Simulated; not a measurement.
The numbers below are computed, except where a source is named.
Orbital eigenvalues (eV) of neutral francium, [Rn] 7s1, at several levels of relativity; Dirac values are averaged over j with weights 2j + 1. Spin-unpolarised spherical Kohn-Sham, PBE, point nucleus unless stated (finite: rms radius 5.6951 fm), a radial shooting solver on a logarithmic mesh with Libxc functionals. A level marked "c x" has the speed of light scaled by that factor.

[
 {"shell": "3p", "non-rel.": "-3500.1", "scalar-rel., finite nucleus": "-3766.0", "Dirac, c x 3": "-3528.8", "Dirac, c x 100": "-3500.1", "change of magnitude, last against first (%)": "0.00"},
 {"shell": "3d", "non-rel.": "-3022.8", "scalar-rel., finite nucleus": "-3003.9", "Dirac, c x 3": "-3020.6", "Dirac, c x 100": "-3022.8", "change of magnitude, last against first (%)": "0.00"},
 {"shell": "4s", "non-rel.": "-895.51", "scalar-rel., finite nucleus": "-1106.2", "Dirac, c x 3": "-913.56", "Dirac, c x 100": "-895.53", "change of magnitude, last against first (%)": "0.00"},
 {"shell": "4p", "non-rel.": "-780.33", "scalar-rel., finite nucleus": "-842.12", "Dirac, c x 3": "-786.98", "Dirac, c x 100": "-780.33", "change of magnitude, last against first (%)": "0.00"},
 {"shell": "4d", "non-rel.": "-566.54", "scalar-rel., finite nucleus": "-555.42", "Dirac, c x 3": "-565.36", "Dirac, c x 100": "-566.54", "change of magnitude, last against first (%)": "0.00"},
 {"shell": "4f", "non-rel.": "-273.19", "scalar-rel., finite nucleus": "-244.21", "Dirac, c x 3": "-270.04", "Dirac, c x 100": "-273.19", "change of magnitude, last against first (%)": "0.00"},
 {"shell": "5s", "non-rel.": "-177.31", "scalar-rel., finite nucleus": "-221.54", "Dirac, c x 3": "-181.02", "Dirac, c x 100": "-177.31", "change of magnitude, last against first (%)": "0.00"},
 {"shell": "5p", "non-rel.": "-135.41", "scalar-rel., finite nucleus": "-143.57", "Dirac, c x 3": "-136.32", "Dirac, c x 100": "-135.41", "change of magnitude, last against first (%)": "0.00"},
 {"shell": "5d", "non-rel.": "-64.201", "scalar-rel., finite nucleus": "-57.636", "Dirac, c x 3": "-63.512", "Dirac, c x 100": "-64.200", "change of magnitude, last against first (%)": "0.00"},
 {"shell": "6s", "non-rel.": "-22.751", "scalar-rel., finite nucleus": "-28.417", "Dirac, c x 3": "-23.197", "Dirac, c x 100": "-22.751", "change of magnitude, last against first (%)": "0.00"},
 {"shell": "6p", "non-rel.": "-12.593", "scalar-rel., finite nucleus": "-12.214", "Dirac, c x 3": "-12.571", "Dirac, c x 100": "-12.593", "change of magnitude, last against first (%)": "0.00"},
 {"shell": "7s", "non-rel.": "-1.9479", "scalar-rel., finite nucleus": "-2.1677", "Dirac, c x 3": "-1.9644", "Dirac, c x 100": "-1.9479", "change of magnitude, last against first (%)": "0.00"}
]

Time and hardware: 4 timed runs behind this needed 0.09 to 0.14 s of wall time each, on one thread (processor not recorded).
